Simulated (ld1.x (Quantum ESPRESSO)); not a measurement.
PBEsol RRKJ dataset for cerium (Ce), scalar-relativistic all-electron reference.

cerium (Ce), norm-conserving RRKJ (Kleinman–Bylander form), made with ld1.x (Quantum ESPRESSO) 7.5 (PBEsol, scalar-relativistic). Core [Kr] 4d10, reference 4f1 5s2 5p6 5d1 6s0 6p0 (charge +2). Waves: 5s (bound): rc 2.40 bohr; 5d (bound): rc 2.05 bohr; 4f (bound): rc 1.05 bohr; 5p (bound): rc 0.85 bohr. Local part: the p channel. Core correction: none.

Q: Does the generator finish with these settings?

A: No. ld1.x (Quantum ESPRESSO) 7.5 stopped with "run_pseudo: Errors in PS-KS equation": the pseudo-atom solver did not find the valence states with the expected number of nodes, which is the usual sign of a ghost state. Before that it printed "Warning: n=4, l=3 expected 0 nodes, found 8".

Time and hardware: the calculation behind this lasted 2 s of wall time on one thread (processor not recorded).
